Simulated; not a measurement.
Question: These are the eigenvalues of the occupied orbitals of an atom or ion with whole-number occupations (eV). All-electron calculation, Dirac Kohn-Sham, relativistic LDA (MacDonald-Vosko exchange, VWN5 correlation), spin-unpolarised, spherical densities, finite nucleus; Fermi nuclear charge, rms radius of each element as measured or else 0.836 A^(1/3) + 0.57 fm. Program: a radial shooting solver on a logarithmic mesh with Libxc functionals.

orbital  eigenvalue
1s1/2     -149966.5
2s1/2     -30580.58
2p1/2     -29707.34
2p3/2     -23328.82
3s1/2     -9204.642
3p1/2     -8796.533
3p3/2     -7275.643
3d3/2     -6639.913
3d5/2     -6349.148
4s1/2     -3622.283
4p1/2     -3430.397
4p3/2     -2991.085
4d3/2     -2690.503
4d5/2     -2610.277
4f5/2     -2219.588
4f7/2     -2195.737

Which element is it, and in what charge state? The configuration may be excited. Open shells, if any, fill j = l - 1/2 first.

Answer: Z = 102, nobelium, charge +44: No44+ in [Kr] 4d10 4f12. The list shows which subshells hold electrons but not how many an open one holds; the 1s level, -5511.2 hartree, gives Z - s = 105.0 by -(Z - s)^2/2, which with screening and relativity narrows Z to a few neighbours, and the depths of the outer levels then fix element, charge and occupations together.

Time and hardware: the run behind this took 0.1 s of wall time on one thread (processor not recorded).
